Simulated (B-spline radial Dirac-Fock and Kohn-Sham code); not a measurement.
Binding energies of As⁴⁺

System: arsenic as As⁴⁺, [Ar] 3d10 4s1, inside a Watson sphere of charge -4 and radius 1.8 Å (a model of the Madelung potential; inside it an electron's potential energy is raised by 32.0 eV); nuclear rms radius 4.0968 fm (A = 75).

Input file task.json (cfg lists n, l and occupation; rrms is the nuclear radius in fm):

```json
{"items": [{
  "Z": 33,
  "q": 4,
  "cfg": [[1, 0, 2], [2, 0, 2], [2, 1, 6], [3, 0, 2], [3, 1, 6], [3, 2, 10], [4, 0, 1]],
  "A": 75,
  "rrms": 4.0968,
  "watson": [-4, 1.8],
  "do": ["binding"]
}]}
```

Command: `python xray_run.py task.json out`

These are calculated numbers from an atomic code on a B-spline grid; the model is multi-electron Dirac-Fock with separately optimised hole states, Breit and Lamb-shift corrections added in first order. Electron correlation is not included. Energies are counted from the vacuum level. Subshells whose hole state is unreliable or did not converge are left out.

All terms are in eV, carry their sign (relaxation lowers the binding energy) and add up to the binding energy; ⟨r⟩ is the mean radius of the orbital in the initial state.

```
  subshell  −ε (Koopmans)  relaxation   Breit    QED  binding energy  ⟨r⟩ (bohr)
    K (1s)        11971.0      -47.87  -16.66  -8.07         11898.4       0.045
   L1 (2s)         1591.6      -22.82   -1.24  -0.87          1566.7       0.202
L2 (2p1/2)         1417.9      -24.92   -2.16   0.10          1390.9       0.175
L3 (2p3/2)         1380.9      -24.51   -1.41   0.02          1355.0       0.178
M2 (3p1/2)          183.3       -4.80   -0.24   0.02           178.3       0.608
M3 (3p3/2)          178.0       -4.62   -0.13   0.00           173.3       0.618
M4 (3d3/2)          75.06       -4.53   -0.02   0.01           70.52       0.658
M5 (3d5/2)          74.25       -4.46    0.02   0.01           69.82       0.663
   N1 (4s)          29.83       -0.11   -0.02  -0.02           29.69       1.717
```

For the deepest level, K (1s), the Breit terms make up -0.140 % of the binding energy, QED -0.068 % and orbital relaxation -0.402 %.
